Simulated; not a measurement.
**CH4FOSi (SMILES [CH2][SiH](O)F): the energy to break a bond**

CH4FOSi has 8 atoms, charge 0, and is taken as a doublet. As SMILES, `[CH2][SiH](O)F`. Geometry: optimised at r2SCAN/def2-SVP. This is one conformer, not always the lowest.

```xyz
8

C    -1.1450    0.4978    0.2132
Si    0.3663   -0.2858   -0.4878
O     1.3678   -0.8877    0.6832
F     1.1258    0.8695   -1.3463
H    -1.4913    1.4930   -0.0903
H    -1.7939   -0.0099    0.9372
H     0.1011   -1.4252   -1.3953
H     1.5615   -0.3090    1.4302
```

Wanted: the dissociation energy of the H8–O3 bond into doublet H and singlet CH3FOSi (shapes relaxed at r2SCAN/def2-SVP, no zero-point term). 1 Eh = 2625.50 kJ/mol = 27.2114 eV. Totals in Eh; open shells run unrestricted unless said.

```
              level  program      CH4FOSi  doublet H  singlet CH3FOSi
      UPBE/def2-SVP  unnamed  -504.473839  -0.498629      -503.865086
 U-wB97M-V/def2-SVP  unnamed  -504.765783  -0.491712      -504.152182
UCAM-B3LYP/def2-SVP  unnamed  -504.795834  -0.497895      -504.173152
```

**Question.** Work out the dissociation energy at each level.

**Answer.** 
1. UPBE/def2-SVP: (-0.498629) + (-503.865086) − (-504.473839) = 0.110124 Eh = 289.1 kJ/mol = 3.00 eV.
2. U-wB97M-V/def2-SVP: (-0.491712) + (-504.152182) − (-504.765783) = 0.121889 Eh = 320.0 kJ/mol = 3.32 eV.
3. UCAM-B3LYP/def2-SVP: (-0.497895) + (-504.173152) − (-504.795834) = 0.124787 Eh = 327.6 kJ/mol = 3.40 eV.

The levels span 289 to 328 kJ/mol; no measured value is set beside them. A fragment with an even electron count was run as a singlet and may have a lower triplet. A bond enthalpy at 298 K also holds the loss of zero-point energy and thermal terms.

Run times: 9 timed runs behind this took 0.11 to 14 s of wall time each (median 1.8 s), on one thread of Intel Xeon Platinum 8259CL (Skylake/Cascade Lake). Launch command of the longest: `dft run job.yaml --threads 1 --pin off --max-ram 3480MiB --events-out events.jsonl --progress --plain --runs-dir runs`. The hosts were shared, so the times are rough. The program was a development build.
